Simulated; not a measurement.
Ra XXVII, configuration [Kr] 4d10 4f14 5s1 6s1 (not the ground configuration). Method: scalar-relativistic Kohn-Sham, r2SCAN, spin-polarised, spherical densities, finite nucleus; open shells are filled with parallel spins first (spin-orbit coupling, left out, can overturn this in heavy ions); meta-GGA in the generalised Kohn-Sham scheme; Fermi nuclear charge, rms radius 5.7211 fm; computed with a radial shooting solver on a logarithmic mesh with Libxc functionals.

Unscreened Slater integrals over Kohn-Sham orbitals (eV). They are taken over the spin-up orbitals.

\begin{tabular}{lr}
integral & value \\ \hline
F0(6s,6s) & 21.814 \\
F0(6s,5s) & 25.752 \\
G0(6s,5s) & 1.8594 \\
F0(6s,4f) & 28.382 \\
G3(6s,4f) & 1.5395 \\
F0(6s,4d) & 28.344 \\
G2(6s,4d) & 1.5679 \\
F0(5s,5s) & 36.534 \\
F0(5s,4f) & 43.701 \\
G3(5s,4f) & 5.2830 \\
F0(5s,4d) & 43.616 \\
G2(5s,4d) & 5.1863 \\
F0(4f,4f) & 66.393 \\
F2(4f,4f) & 34.394 \\
F4(4f,4f) & 22.245 \\
F6(4f,4f) & 16.209 \\
F0(4f,4d) & 65.158 \\
F2(4f,4d) & 32.567 \\
F4(4f,4d) & 21.153 \\
G1(4f,4d) & 35.735 \\
G3(4f,4d) & 23.798 \\
G5(4f,4d) & 17.229 \\
F0(4d,4d) & 64.844 \\
F2(4d,4d) & 33.148 \\
F4(4d,4d) & 22.402 \\
\end{tabular}

The run behind this took 0.18 s of wall time on one thread (processor not recorded).
